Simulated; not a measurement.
The gradient vanishes at this geometry of C2H6Cl2Si (drawn as [SiH3][C@@H](Cl)CCl).

```xyz
11

Si     1.5344    -0.1321     0.2387
C     -0.2690     0.5014     0.2905
Cl    -0.2536     2.1456    -0.4694
C     -1.2369    -0.4264    -0.4063
Cl    -2.9630     0.0627    -0.2117
H      1.6005    -1.4737     0.9023
H      1.9626    -0.2584    -1.1852
H      2.4025     0.8348     0.9680
H     -0.5787     0.6562     1.3342
H     -1.1551    -1.4347     0.0239
H     -1.0439    -0.4754    -1.4849
```
Charge 0, spin multiplicity 1.

Task: A frequency calculation with PBE/def2-TZVP, restricted follows. What does it show?

Result: Minimum. Vibrational wavenumbers (cm⁻¹): 93, 132, 156, 172, 280, 342, 532, 591, 660, 701, 769, 875, 893, 908, 911, 1032, 1111, 1132, 1224, 1278, 1408, 2154, 2187, 2202, 2999, 3012, 3064. Another start of this set ends 0.010 eV lower at this level (same bonds; that end against this one: the opposite enantiomer in another conformation, Cl–C–C–Cl torsions 177° against 67°; C1).
